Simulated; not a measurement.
def2 core potentials replace the inner electrons of Sn.

All values below come from frozen-core CCSD(T)/def2-SVP // PBE0-D3(BJ)/def2-SVP run with an electronic-structure code.

Input:
```yaml
crystal:
  periodic: [false, false, false]
  atoms:
    - { symbol: Sn, position_ang: [0.727957, 0.81116, 0.430738] }
    - { symbol: Sn, position_ang: [0.823997, -2.133734, -1.993809] }
    - { symbol: Sn, position_ang: [-1.921869, 0.477172, -2.29513] }
    - { symbol: Sn, position_ang: [-1.902965, -1.928959, 0.655442] }
    - { symbol: S, position_ang: [2.261441, -0.626829, -0.772017] }
    - { symbol: S, position_ang: [-0.625508, 2.12068, -1.092412] }
    - { symbol: S, position_ang: [-0.615918, -0.414167, 2.029336] }
    - { symbol: S, position_ang: [-3.402737, -0.759046, -0.835789] }
    - { symbol: S, position_ang: [-0.505229, -3.513933, -0.517584] }
    - { symbol: S, position_ang: [-0.536526, -0.986899, -3.630815] }
    - { symbol: H, position_ang: [1.838891, -3.194111, -2.862965] }
    - { symbol: H, position_ang: [-2.919611, 1.330345, -3.384359] }
    - { symbol: H, position_ang: [-2.881354, -2.835846, 1.718363] }
    - { symbol: C, position_ang: [1.881706, 2.161241, 1.589186] }
    - { symbol: C, position_ang: [1.764573, 2.207941, 2.916898] }
    - { symbol: H, position_ang: [2.577778, 2.820179, 1.057937] }
    - { symbol: H, position_ang: [1.075312, 1.559071, 3.469708] }
    - { symbol: H, position_ang: [2.360059, 2.905737, 3.517371] }
basis:
  gaussian: { orbitals: def2-SVP }
correlation:
  method: ccsd_t
```

Output:

```
Functional definition: HF
2917 factors; integrals over basis functions are off by at most 1.4e-3 eV
mean field evaluation 1: about -90262.7960 eV, gradient 3.9e1 eV
mean field evaluation 2: about -90262.8514 eV, gradient 3.9e1 eV
mean field evaluation 4: about -90268.2107 eV, gradient 4.4e0 eV
mean field evaluation 8: about -90268.3118 eV, gradient 9.5e-2 eV
mean field evaluation 16: about -90266.6968 eV, gradient 2.3e1 eV
mean field -90268.31193032 eV, -3317.2992773799 hartree, gradient 2.4e-6 eV, S^2 0.000000; 0 other end points of the search recorded, 0 dependent functions left out
48 core orbitals not correlated
reference -90268.31193032 eV, -3317.2992773799 hartree; 53, 53 occupied and 169, 169 virtual orbitals, 2917 factors
second order -39.17643930 eV of doubles, -0.00000000 eV of singles
cycle   1  -40.62837723 eV  change    -1.5e0 eV  update   1.8e-1
cycle   2  -41.81295756 eV  change    -1.2e0 eV  update   5.3e-2
cycle   3  -42.08477691 eV  change   -2.7e-1 eV  update   2.7e-2
cycle   4  -42.07340778 eV  change    1.1e-2 eV  update   6.5e-3
cycle   5  -42.07205766 eV  change    1.4e-3 eV  update   2.5e-3
cycle   6  -42.07206409 eV  change   -6.4e-6 eV  update   7.9e-4
cycle   7  -42.07181018 eV  change    2.5e-4 eV  update   2.7e-4
cycle   8  -42.07189628 eV  change   -8.6e-5 eV  update   9.5e-5
perturbative correction -1.79249947 eV, -0.0658731406 hartree
Total energy: -90312.17632608 eV, -3318.9112641916 hartree
```

Cost: about 100 core-minutes (a rough figure).
